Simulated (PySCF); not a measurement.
`C[c-]12->[Rh+]345(<-[C-]#[O+])(<-[C-]#[O+])<-[cH]([cH]->3[cH]->41)[cH]->52` (Rh(C5H4Me)(CO)2) (singlet state). The calculation used PBE0-D3(BJ)/def2-SVP geometry optimisation, gas phase, def2 core potentials past Kr (PySCF 2.14.0).

```
atom  x, y, z in Å
Rh1   -0.0859   -0.5700   -1.0174
C2     0.0952    0.7141    0.8769
C3     0.3220    2.1879    0.9274
C4    -1.1516    0.0353    0.8685
C5    -0.9193   -1.3894    0.9492
C6     0.4690   -1.6013    0.9621
C7     1.0964   -0.3101    0.8444
H8     1.2381    2.4694    0.3899
H9     0.4253    2.5334    1.9697
H10   -0.5166    2.7344    0.4745
H11   -2.1297    0.5159    0.8713
H12   -1.6911   -2.1559    0.9950
H13    0.9803   -2.5608    1.0083
H14    2.1717   -0.1318    0.8427
C15    1.2190   -0.6014   -2.3225
O16    2.0394   -0.6134   -3.1237
C17   -1.3986   -0.6142   -2.3194
O18   -2.2200   -0.6252   -3.1191
```

(1) Which two atoms are farthest apart?

(2) Work out the bond lengths Rh1–C2, Rh1–C6, C2–C3, C3–H9, C4–C5, C4–H11, C5–C6 in Å.

(3) How far are the heavy atoms from their best plane (unweighted least squares)?

(4) Give the dihedral angles C6–Rh1–C2–C4, C5–Rh1–C4–C2, C15–Rh1–C6–H13, H11–C4–C5–Rh1, C7–Rh1–C5–H12, C6–Rh1–C7–C2.

(5) What is the repulsion energy of the bare nuclei, Σ ZA·ZB/RAB?

(6) Where is the centre of mass (commonest isotopes), and what is the radius of gyration?

(7) What are the angles C5–Rh1–C6, C2–Rh1–C4, Rh1–C2–C4, C3–C2–C4, Rh1–C4–C2, C2–C4–C5, Rh1–C5–C4, Rh1–C7–C2?

(8) Write the matrix of distances between heavy atoms (Å, lower triangle).

Answers

(1) H9···O18, 6.55 Å; the next longest distance is 6.20 Å.

(2) For Rh1–C2 the difference vector is (0.1811, 1.2841, 1.8943) Å, of length 2.2957 Å. Rh1–C2 2.296; Rh1–C6 2.300; C2–C3 1.492; C3–H9 1.103; C4–C5 1.446; C4–H11 1.090; C5–C6 1.404 Å.

(3) 0.930 Å rms; Rh1 0.16, C2 0.68, C3 2.07, C4 0.19, C5 1.24, C6 1.64, C7 0.45, C15 0.11, O16 0.07, C17 0.23, O18 0.50 Å (magnitudes).

(4) C6–Rh1–C2–C4 -79° (synclinal); C5–Rh1–C4–C2 117° (anticlinal); C15–Rh1–C6–H13 -43° (synclinal); H11–C4–C5–Rh1 119° (anticlinal); C7–Rh1–C5–H12 -160° (antiperiplanar); C6–Rh1–C7–C2 -116° (anticlinal). Dihedral signs follow IUPAC: positive where, seen along the central bond, the front bond turns clockwise onto the rear one.

(5) 1115.58 Eh over 153 pairs, with full nuclear charges and distances in bohr; the largest single term is 77.41 Eh (Rh1 with C15).

(6) Mass 237.950 u; centre at (-0.061, -0.395, -0.792) Å; Rg = √(Σ m r²/M) = 1.922 Å. As Ia + Ib + Ic = 2 Σ m r², the three principal moments sum to 1758.1 u·Å².

(7) From the scalar product of the two bond vectors; for C5–Rh1–C6 it is 4.2755 Å² over 2.2877 × 2.3000 Å², cos θ = 0.8126. C5–Rh1–C6 35.7°; C2–Rh1–C4 36.4°; Rh1–C2–C4 70.0°; C3–C2–C4 127.3°; Rh1–C4–C2 73.6°; C2–C4–C5 109.3°; Rh1–C5–C4 70.0°; Rh1–C7–C2 74.4°.

(8) 
```
Rh1   0.000
C2    2.296  0.000
C3    3.399  1.492  0.000
C4    2.249  1.420  2.609  0.000
C5    2.288  2.336  3.787  1.446  0.000
C6    2.300  2.347  3.792  2.305  1.404  0.000
C7    2.221  1.433  2.617  2.275  2.289  1.440  0.000
C15   1.846  3.637  4.376  4.026  3.987  3.514  3.183  0.000
O16   2.993  4.642  5.216  5.152  5.094  4.487  4.090  1.147  0.000
C17   1.849  3.770  4.621  3.263  3.393  3.903  4.041  2.618  3.531  0.000
O18   2.996  4.809  5.545  4.181  4.339  4.984  5.178  3.530  4.259  1.146  0.000
```

No frequency check.

Cost: the PBE0-D3(BJ)/def2-SVP geometry optimisation behind this (18 atoms in its input) took 6.6 min of wall time on one thread of Arm Neoverse V1, with a peak memory of 1.2 GiB. The host was shared with other jobs, which can slow a run.
